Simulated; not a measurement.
Ideal-gas functions of CH₄BrNSi, SMILES `C=N[SiH2]Br` at 298.15 K and 1 bar, from a frequency run at PBE0-D4/def2-TZVP.

Molar mass 138.04 g/mol, point group C1 (symmetry number 1), electronic degeneracy 1, moments of inertia 46.283, 318.672, 347.215 u Å². Harmonic wavenumbers (cm⁻¹, unscaled): 79, 186, 249, 428, 540, 611, 716, 749, 864, 948, 1132, 1219, 1518, 1757, 2203, 2269, 2977, 3079.

Use S(trans) = R[1.5 ln M + 2.5 ln T − 1.1517]; rotational temperatures θ = 24.2544 K / I; S(rot) = R[ln(√π/σ · √(T³/θAθBθC)) + 1.5]; for each mode x = 1.438777 ν̃/T, S = R[x/(eˣ − 1) − ln(1 − e⁻ˣ)] and H = RT x/(eˣ − 1); 1 cm⁻¹ = 0.0119627 kJ/mol; R = 8.31446 J/(mol·K).

Question: By hand: the entropy, in J/(mol·K).

Answer: Translation 170.3. Rotation: θ = 0.524, 0.0761, 0.0699 K, giving 112.7. Vibration, mode by mode: 16.38, 9.49, 7.27, 3.62, 2.37, 1.80, 1.20, 1.06, 0.67, 0.48, 0.23, 0.16, 0.05, 0.02, 0.00, 0.00, 0.00, 0.00, in all 44.8. Electronic 0.0. Sum 327.8 J/(mol·K).

Question: By hand: H − E and G − E in kJ/mol, counted from the electronic energy.

Answer: Zero-point energy ½ × 21524 × 0.0119627 = 128.7; thermal vibration 7.4; translation, rotation and pV give 4 RT = 9.9. H − E = 146.0 kJ/mol, and G − E = 146.0 − 298.15 × 327.8/1000 = 48.3 kJ/mol.

Vibration gives 14 % of the entropy, 16.4 J/(mol·K) of it from the mode under 150 cm⁻¹: soft modes count most, and the harmonic formula is weakest for them. The sum counts one conformer and one mirror image; others add a mixing term.

Wall times of runs on this molecule (8 atoms): PBE0-D4/def2-TZVP relaxation, 18 s; PBE0-D4/def2-TZVP vibrational analysis, 72 s. They ran on 4 threads of Arm Neoverse V2. The hosts were shared, so the times are rough. The program was a development build.
